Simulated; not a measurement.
Input:

```yaml
crystal:
  periodic: [false, false, false]
  atoms:
    - { symbol: Ge, position_ang: [0.021769, -0.052931, 0.186137] }
    - { symbol: H, position_ang: [-0.022113, -0.167665, 1.745998] }
    - { symbol: O, position_ang: [1.743515, 0.137293, -0.350609] }
    - { symbol: H, position_ang: [2.2926, -0.595491, -0.017778] }
    - { symbol: C, position_ang: [-0.839197, 1.586627, -0.440534] }
    - { symbol: H, position_ang: [-1.918067, 1.583732, -0.187259] }
    - { symbol: H, position_ang: [-0.366359, 2.471899, 0.027457] }
    - { symbol: H, position_ang: [-0.731602, 1.668771, -1.540146] }
    - { symbol: C, position_ang: [-0.772232, -1.659921, -0.627276] }
    - { symbol: H, position_ang: [-1.82899, -1.767033, -0.307329] }
    - { symbol: H, position_ang: [-0.742507, -1.58191, -1.73252] }
    - { symbol: H, position_ang: [-0.225519, -2.575373, -0.32364] }
basis:
  gaussian: { orbitals: def2-SVP }
hamiltonian:
  xc: pbe
neb:
  order_check: false
  images: 5
  f_tol: 0.05
  max_iterations: 60
  final_atoms:
    - { symbol: Ge, position_ang: [-0.90692276, 0.06475678, 0.72926623] }
    - { symbol: H, position_ang: [1.57184905, -0.55380177, 1.57700383] }
    - { symbol: O, position_ang: [1.3817531, -0.0525641, 0.75873341] }
    - { symbol: H, position_ang: [1.57611757, -0.68307412, 0.03408014] }
    - { symbol: C, position_ang: [-0.84191541, 1.55077848, -0.64364743] }
    - { symbol: H, position_ang: [-1.851386, 1.62503273, -1.10586525] }
    - { symbol: H, position_ang: [-0.61895447, 2.5307254, -0.1755675] }
    - { symbol: H, position_ang: [-0.113894, 1.36541518, -1.46148195] }
    - { symbol: C, position_ang: [-0.86980148, -1.47321892, -0.61576796] }
    - { symbol: H, position_ang: [-0.63860194, -2.45033086, -0.14152847] }
    - { symbol: H, position_ang: [-1.89278311, -1.56478793, -1.04413738] }
    - { symbol: H, position_ang: [-0.18416255, -1.31093288, -1.47858667] }
  initial_path:
    images:
      - { positions_ang: [[0.021769, -0.052931, 0.186137], [-0.022113, -0.167665, 1.745998], [1.743515, 0.137293, -0.350609], [2.2926, -0.595491, -0.017778], [-0.839197, 1.586627, -0.440534], [-1.918067, 1.583732, -0.187259], [-0.366359, 2.471899, 0.027457], [-0.731602, 1.668771, -1.540146], [-0.772232, -1.659921, -0.627276], [-1.82899, -1.767033, -0.307329], [-0.742507, -1.58191, -1.73252], [-0.225519, -2.575373, -0.32364]] }
      - { positions_ang: [[0.01547679, -0.03481717, 0.12303863], [0.29986373, -0.11007122, 1.65476301], [1.7993061, 0.09605497, -0.07131353], [2.27254253, -0.70903182, 0.10985916], [-0.87239448, 1.58961251, -0.50772183], [-1.94284499, 1.50088351, -0.41640836], [-0.54978242, 2.44089694, 0.06630254], [-0.63494335, 1.77161592, -1.54615443], [-0.82044122, -1.64099259, -0.63420013], [-1.68699996, -1.88461197, -0.13633508], [-1.05756456, -1.49268253, -1.61924962], [-0.21092018, -2.47885855, -0.59007937]] }
      - { positions_ang: [[0.00918458, -0.01670335, 0.05994026], [0.62184047, -0.05247744, 1.56352803], [1.85509721, 0.05481694, 0.20798194], [2.25248507, -0.82257264, 0.23749633], [-0.90559196, 1.59259802, -0.57490965], [-1.96762298, 1.41803502, -0.64555772], [-0.73320583, 2.40989487, 0.10514809], [-0.5382847, 1.87446084, -1.55216287], [-0.86865044, -1.62206417, -0.64112426], [-1.54500992, -2.00219094, 0.03465884], [-1.37262212, -1.40345506, -1.50597924], [-0.19632136, -2.3823441, -0.85651874]] }
      - { positions_ang: [[0.00289237, 0.00141048, -0.00315811], [0.9438172, 0.00511634, 1.47229304], [1.91088831, 0.01357892, 0.48727742], [2.2324276, -0.93611346, 0.36513349], [-0.93878944, 1.59558354, -0.64209748], [-1.99240097, 1.33518653, -0.87470708], [-0.91662925, 2.37889281, 0.14399363], [-0.44162606, 1.97730576, -1.5581713], [-0.91685966, -1.60313576, -0.64804839], [-1.40301988, -2.11976991, 0.20565276], [-1.68767969, -1.31422759, -1.39270886], [-0.18172254, -2.28582965, -1.12295811]] }
      - { positions_ang: [[-0.30037934, 0.02252592, 0.24098333], [1.15316115, -0.1811897, 1.50719664], [1.73450991, -0.00846876, 0.57776275], [2.01365759, -0.85176701, 0.25478237], [-0.9064981, 1.58064852, -0.64261413], [-1.94539598, 1.43180193, -0.9517598], [-0.81740432, 2.42950368, 0.03747325], [-0.33238204, 1.77334223, -1.52594152], [-0.9011736, -1.55983014, -0.63728825], [-1.1482139, -2.2299569, 0.08992568], [-1.7560475, -1.3977477, -1.27651837], [-0.18253588, -1.96086406, -1.24150097]] }
      - { positions_ang: [[-0.60365105, 0.04364135, 0.48512478], [1.3625051, -0.36749573, 1.54210023], [1.55813151, -0.03051643, 0.66824808], [1.79488758, -0.76742057, 0.14443126], [-0.87420676, 1.5657135, -0.64313078], [-1.89839099, 1.52841733, -1.02881252], [-0.7181794, 2.48011454, -0.06904712], [-0.22313802, 1.56937871, -1.49371174], [-0.88548754, -1.51652453, -0.6265281], [-0.89340792, -2.34014388, -0.0258014], [-1.82441531, -1.48126782, -1.16032787], [-0.18334921, -1.63589847, -1.36004382]] }
      - { positions_ang: [[-0.90692276, 0.06475678, 0.72926623], [1.57184905, -0.55380177, 1.57700383], [1.3817531, -0.0525641, 0.75873341], [1.57611757, -0.68307412, 0.03408014], [-0.84191541, 1.55077848, -0.64364743], [-1.851386, 1.62503273, -1.10586525], [-0.61895447, 2.5307254, -0.1755675], [-0.113894, 1.36541518, -1.46148195], [-0.86980148, -1.47321892, -0.61576796], [-0.63860194, -2.45033086, -0.14152847], [-1.89278311, -1.56478793, -1.04413738], [-0.18416255, -1.31093288, -1.47858667]] }
```

Command:

```bash
$ dft run input.yaml --threads 4 --pin off --max-ram 5120MiB --backend cpu --events-out ev --progress --plain --runs-dir out
```

Hardware: 4 threads of Intel(R) Xeon(R) Platinum 8488C (Sapphire Rapids) (shared host).

**Question.** Roughly how long does this run take, and how much memory?

**Answer.** 61 s, with a peak of 0.19 GiB, for 15 band iterations.
